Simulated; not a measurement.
F3+, 6 electrons, occupied as [He] 2s2 2p2 (the NIST ground configuration). All-electron calculation, non-relativistic Kohn-Sham, r2SCAN, spin-polarised, spherical densities, point nucleus; open shells are filled with parallel spins first; meta-GGA in the generalised Kohn-Sham scheme. Program: a radial shooting solver on a logarithmic mesh with Libxc functionals.

Local quantities along the radius. ELF = 1/(1 + alpha^2) is the electron localisation function; alpha = (tau - tau_W)/tau_unif compares the Pauli kinetic energy density with that of the uniform gas (summed over spins); s = |grad rho|/(2 (3 pi^2)^(1/3) rho^(4/3)) is the reduced gradient; r v_xc is r times the local exchange-correlation potential of spin up (hartree bohr, multiplicative part alone).

r (bohr)    ELF     alpha       s    r v_xc
0.007543  1.000  0.002762  0.3950  -0.09524
0.008303  1.000  0.002814  0.3968   -0.1014
0.009213  1.000  0.002877  0.3989   -0.1088
0.01014   1.000  0.002943  0.4011   -0.1163
0.01125   1.000  0.003024  0.4037   -0.1250
0.01239   1.000  0.003110  0.4064   -0.1339
0.01374   1.000  0.003216  0.4097   -0.1443
0.01525   1.000  0.003338  0.4133   -0.1557
0.01679   1.000  0.003467  0.4171   -0.1671
0.01863   1.000  0.003629  0.4216   -0.1804
0.0205    1.000  0.003803  0.4262   -0.1937
0.02275   1.000  0.004023  0.4319   -0.2092
0.02504   1.000  0.004261  0.4377   -0.2246
0.02779   1.000  0.004566  0.4447   -0.2424
0.03059   1.000  0.004901  0.4520   -0.2600
0.03394   1.000  0.005337  0.4609   -0.2802
0.03766   1.000  0.005868  0.4709   -0.3017
0.04146   1.000  0.006468  0.4813   -0.3225
0.046     1.000  0.007271  0.4941   -0.3461
0.05063   1.000  0.008197  0.5074   -0.3688
0.05618   1.000  0.009470  0.5238   -0.3941
0.06185   1.000   0.01098  0.5411   -0.4180
0.06862   1.000   0.01312  0.5624   -0.4444
0.07554   1.000   0.01574  0.5848   -0.4688
0.08382   1.000   0.01959  0.6128   -0.4951
0.093     0.999   0.02499  0.6452   -0.5211
0.1024    0.999   0.03205  0.6798   -0.5447
0.1136    0.998   0.04316  0.7231   -0.5700
0.125     0.997   0.05842  0.7693   -0.5938
0.1387    0.993   0.08374  0.8272   -0.6210
0.1527    0.986    0.1204  0.8884   -0.6481
0.1695    0.967    0.1844  0.9634   -0.6753
0.1865    0.927    0.2811   1.039   -0.6765
0.207     0.828    0.4553   1.124   -0.5934
0.2297    0.641    0.7479   1.198   -0.4229
0.2528    0.423     1.168   1.238   -0.4179
0.2805    0.238     1.789   1.215   -0.4884
0.3088    0.149     2.389   1.103   -0.5071
0.3426    0.117     2.753  0.8864   -0.5469
0.3771    0.129     2.602  0.6554   -0.6160
0.4185    0.196     2.026  0.4548   -0.6165
0.4606    0.330     1.424  0.3571   -0.7411
0.5111    0.532    0.9387  0.3392   -0.8212
0.5672    0.709    0.6412  0.3792   -0.8608
0.6243    0.806    0.4908  0.4445   -0.8781
0.6927    0.862    0.3996  0.5336   -0.9072
0.7625    0.888    0.3553  0.6306   -0.9334
0.8461    0.899    0.3348  0.7536   -0.9419
0.9314    0.899    0.3349  0.8892   -0.9367
1.033     0.889    0.3537   1.070   -0.9184
1.138     0.868    0.3904   1.281   -0.8884
1.262     0.826    0.4582   1.580   -0.8345
1.401     0.755    0.5694   1.985   -0.7309
1.542     0.649    0.7346   2.499   -0.5341
1.711     0.485     1.031   3.288   -0.2022
1.883     0.307     1.502   4.343   -0.2195
2.089     0.145     2.429   6.055    0.1662
2.3       0.057     4.064   8.489  -0.07436
2.552     0.017     7.697   12.71   -0.1107
2.809     0.004     15.03   19.16  -0.09640
3.117     0.001     34.05   31.30  -0.06735

On this mesh the ELF has minima near r = 0.34 bohr, which separate the shells, and maxima near 0.85 (0.90).

Cost: the calculation behind this needed 0.07 s (wall time) on one thread (processor not recorded).
